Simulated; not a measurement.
The thorium ion Th15+, configuration [Xe] 4f14 5d7. Method: non-relativistic Kohn-Sham, LDA (Slater exchange, Perdew-Wang correlation), spin-unpolarised, spherical densities, point nucleus; relativity is left out, which matters for an element this heavy; computed with a radial shooting solver on a logarithmic mesh with Libxc functionals.

Normalised radial functions P(r) = r R(r), r in bohr:

```
   r/bohr * 4s, o 4p (the largest magnitude, 1.83, reaches the edge; | marks zero, & curves that meet)
 0.001875                             o  *
 0.002442                             o   *
 0.003205                             o    *
 0.004207                             |o    *
 0.005521                             |o     *
  0.00719                             | o    *
 0.009437                             |  o   *
  0.01239                             |    o*
  0.01613                             |   *  o
  0.02117                             *        o
  0.02779                        *    |          o
  0.03648                   *         |           o
   0.0475                 *           |        o
  0.06234                    *        |  o
  0.08183                      o      |*
   0.1066              o              |           *
   0.1399             o               |                *
   0.1836                        o    |       *
    0.241                 *           |             o
   0.3138  *                          |                          o
   0.4118  *                          |                         o
   0.5406             *               |               o
   0.7039                       *     |     o
   0.9239                            *|o
    1.213                             &
    1.592                             &
    2.073                             &
    2.721                             &
```

4s: eigenvalue -1280.4 eV, 3 radial nodes at r = 0.0214, 0.0801, 0.206 bohr, <r> = 0.376 bohr, 90 % of the charge inside 0.536 bohr. 4p: eigenvalue -1158.2 eV, 2 radial nodes at r = 0.0684, 0.197 bohr, <r> = 0.376 bohr, 90 % of the charge inside 0.541 bohr.

Cost: the run behind this took 0.12 s of wall time on one thread (processor not recorded).
